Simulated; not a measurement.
Input (CCSD(T)/aug-cc-pVDZ):

Input:
```yaml
crystal:
  periodic: [false, false, false]
  atoms:
    - {symbol: Ge, position_ang: [-0.00000000, -0.00000000, -0.00000000]}
    - {symbol: H, position_ang: [0.01334437, -0.02292427, 1.72509255]}
    - {symbol: H, position_ang: [-0.01334437, 0.02292427, -1.72509255]}
    - {symbol: H, position_ang: [1.59004196, 0.02108846, -0.01201945]}
    - {symbol: H, position_ang: [-0.81314366, 1.36639026, 0.02444761]}
    - {symbol: H, position_ang: [-0.77689830, -1.38747872, -0.01242816]}
basis:
  gaussian:
    orbitals: aug-cc-pVDZ
total_charge: -1
magnetization: {spin_polarized: false}
correlation: {method: ccsd_t, electrons: outside_noble_gas}
output: {forces: true}
```

Output:

```
Functional definition: HF
integrals: 0.07 GiB planned
825 factors; integrals over basis functions are off by at most 5.5e-4 eV
mean field: 0.23 GiB planned
mean field evaluation 1: about -56548.2608 eV, gradient 1.4e1 eV
mean field evaluation 2: about -56548.2781 eV, gradient 1.4e1 eV
mean field evaluation 4: about -56549.1611 eV, gradient 1.2e0 eV
mean field evaluation 8: about -56549.1702 eV, gradient 5.8e-4 eV
mean field evaluation 16: about -56549.1699 eV, gradient 1.5e-1 eV
mean field -56549.17019987 eV, -2078.1436744410 hartree, gradient 2.6e-6 eV, S^2 0.000000; 0 other end points of the search recorded, 0 dependent functions left out
14 core orbitals not correlated
reference -56549.17019987 eV, -2078.1436744410 hartree; 5, 5 occupied and 62, 62 virtual orbitals, 825 factors
densities: 0.24 GiB planned
second order -4.21741080 eV of doubles, -0.00000000 eV of singles
coupled cluster: 0.18 GiB planned
cycle   1  -4.99134330 eV  change   -7.7e-1 eV  update   6.6e-2
cycle   2  -5.26391231 eV  change   -2.7e-1 eV  update   2.2e-2
cycle   3  -5.27192318 eV  change   -8.0e-3 eV  update   5.3e-3
cycle   4  -5.27031737 eV  change    1.6e-3 eV  update   2.1e-3
cycle   5  -5.26981622 eV  change    5.0e-4 eV  update   7.3e-4
cycle   6  -5.26974082 eV  change    7.5e-5 eV  update   2.9e-4
cycle   7  -5.26976947 eV  change   -2.9e-5 eV  update   1.4e-4
cycle   8  -5.26980425 eV  change   -3.5e-5 eV  update   7.5e-5
cycle   9  -5.26979815 eV  change    6.1e-6 eV  update   3.1e-5
cycle  10  -5.26979162 eV  change    6.5e-6 eV  update   1.0e-5
cycle  11  -5.26979218 eV  change   -5.6e-7 eV  update   3.7e-6
cycle  12  -5.26979221 eV  change   -3.5e-8 eV  update   1.4e-6
perturbative correction -0.11927597 eV, -0.0043833109 hartree
the calculation of the forces begins
Total energy: -56554.55926805 eV, -2078.3417190437 hartree
Atom 0 at    -0.000000    -0.000000    -0.000000 Å, force     0.000000     0.000000    -0.000000 eV/Å
Atom 1 at     0.013344    -0.022924     1.725093 Å, force     0.000800    -0.001374     0.103389 eV/Å
Atom 2 at    -0.013344     0.022924    -1.725093 Å, force    -0.000800     0.001374    -0.103389 eV/Å
Atom 3 at     1.590042     0.021088    -0.012019 Å, force     0.097564     0.001294    -0.000738 eV/Å
Atom 4 at    -0.813144     1.366390     0.024448 Å, force    -0.049894     0.083841     0.001500 eV/Å
Atom 5 at    -0.776898    -1.387479    -0.012428 Å, force    -0.047670    -0.085135    -0.000763 eV/Å
Dipole moment:    -0.000000    -0.000000    -0.000000 e Å
```
